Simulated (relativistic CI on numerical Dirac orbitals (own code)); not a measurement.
## What each ingredient does to the levels of Cm XXXVI

Base calculation: Dirac-Coulomb-Breit CI, KLI orbitals optimised for each configuration, model QED (radiative potential, 1s self-energy scaled to tabulated hydrogen-like ionisation energies), unscaled Slater integrals.

Configurations in the expansion (outside the closed core [Kr]): 4d10 4f14 5s, 4d10 4f14 5p, 4d10 4f14 5d, 4d10 4f13 5s2, 4d10 4f14 5f, 4d10 4f12 5s 5p2, 4d10 4f13 5s 5p, 4d10 4f14 5g, 4d10 4f13 5p2, 4d10 4f12 5s2 5p, 4d10 4f12 5s 5d2, 4d10 4f13 5p 5d, 4d10 4f13 5s 5d, 4d10 4f12 5s2 5d, 4d10 4f14 6s, 4d9 4f14 5s2. Levels of other configurations are missing.

The lowest level and the first level of each name with at least 55 % of one term (blank where a level has no safe partner in the second run):

```tsv
Level	Base (eV)	Shift (eV)
4d10 4f14 5s 2S_1/2	0.000	0.000
4d10 4f14 5p 2P°_1/2	77.151	+0.268
4d10 4f14 5p 2P°_3/2	175.134	+0.268
4d10 4f13 5s2 2F°_7/2	200.819	+1.228
4d10 4f13 5s2 2F°_5/2	215.711	+1.228
4d10 4f13 5s 5p 4G_5/2	283.909	+1.458
4d10 4f14 5d 2D_3/2	294.612	+0.598
4d10 4f14 5d 2D_5/2	312.451	+0.522
4d10 4f13 5s 5p 4G_11/2	367.166	+1.459
4d10 4f13 5s 5p 2D_3/2	368.728	+1.459
4d10 4f13 5s 5p 4F_9/2	370.346	+1.459
4d10 4f13 5s 5p 4D_1/2	380.677	+1.459
4d10 4f13 5s 5p 4D_3/2	382.649	+1.459
4d10 4f13 5s 5p 2F_5/2	397.213	+1.460
4d10 4f13 5p2 4F°_9/2	449.599	+1.663
4d10 4f13 5p2 2H°_11/2	451.084	+1.665
4d10 4f13 5p2 2P°_3/2	451.091	+1.665
4d10 4f13 5p2 2D°_5/2	452.214	+1.663
4d10 4f13 5p2 2G°_9/2	454.230	+1.665
4d10 4f14 5f 2F°_5/2	457.714	+0.625
4d10 4f14 5f 2F°_7/2	462.136	+0.653
4d10 4f13 5p2 4F°_3/2	463.368	+1.664
```

At this charge energies of transitions that change n are usually good to better than 1 %, and those within a shell (Δn = 0) to a few per cent.

**Question.** One thing was changed in a second run, which moved the levels as shown. Which?
A. P86 correlation estimate
B. configuration mixing switched off
C. QED terms removed
D. non-relativistic limit
E. Breit term removed

**Answer.** A. P86 correlation estimate. A correlation estimate moves all levels of a configuration together before mixing; mixed levels move by a weighted share.

LS names give the leading component of a level, which can be under half, so a name can repeat, a term be missing and a line seem to break the LS rules.

Cost: two timed runs behind this took 1.3 s of wall time each, on one thread (processor not recorded).
